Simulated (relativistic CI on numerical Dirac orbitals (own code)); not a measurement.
## Sensitivity of the levels of Ts15+ to α and to the nuclear radius

These numbers are calculated, not measured: Dirac-Coulomb-Breit CI, orbitals from a KLI potential per configuration, derivatives by finite differences, unscaled Slater integrals, QED left out (own radial code, finite nucleus).

Configuration list (outside the closed core [Xe] 4f14 5d10 5f14 6s2): 6p6 6d2, 6p6 6d 7s, 6p6 6d 6f, 6p6 7s2, 6p5 6d3, 6p6 6f2, 6p6 6d 7p, 6p6 7s 7p. Levels of other configurations are missing.

With x = (α/α₀)² − 1 an excitation energy changes as ω = ω₀ + qx; K = 2q/ω₀ is the relative enhancement. Terms are leading LS components, so labels can repeat. The field-shift factor is F = δν/δ⟨r²⟩ for the transition from the lowest level.

Lowest level 6p6 6d2 3F_2.

```csv
Level,ω₀ (cm⁻¹),q (cm⁻¹),K,F (GHz/fm²)
6p6 6d2 3P_0,27224,2477,0.182,8.06
6p6 6d2 3F_3,65165,59470,1.83,95.4
6p6 6d2 3P_2,77573,57410,1.48,113
6p6 6d2 3P_1,82146,59440,1.45,99.4
6p6 6d2 1G_4,83078,60830,1.46,102
6p6 6d2 3F_4,141408,117100,1.66,198
6p6 6d2 3P_2,149119,114500,1.54,239
6p6 6d2 1S_0,178559,112500,1.26,236
6p6 6d 7s 3D_1,300578,-512600,-3.41,5300
6p6 6d 7s 3D_2,306585,-503700,-3.29,5220
6p6 6d 7s 3D_3,370270,-454600,-2.46,5420
6p6 6d 7s 1D_2,383034,-435900,-2.28,5230
6p6 6d 7p 3F°_2,458466,-463100,-2.02,1640
```

At this charge energies of transitions that change n are usually good to better than 1 %, and those within a shell (Δn = 0) to a few per cent. Terms inside the open d or f shell come out 10 to 20 % too wide with unscaled integrals. Levels and lines within the n = 5 or 6 shells can be off by up to 10 % or somewhat more, and those that change n by about 2 %, since core polarisation is missing.
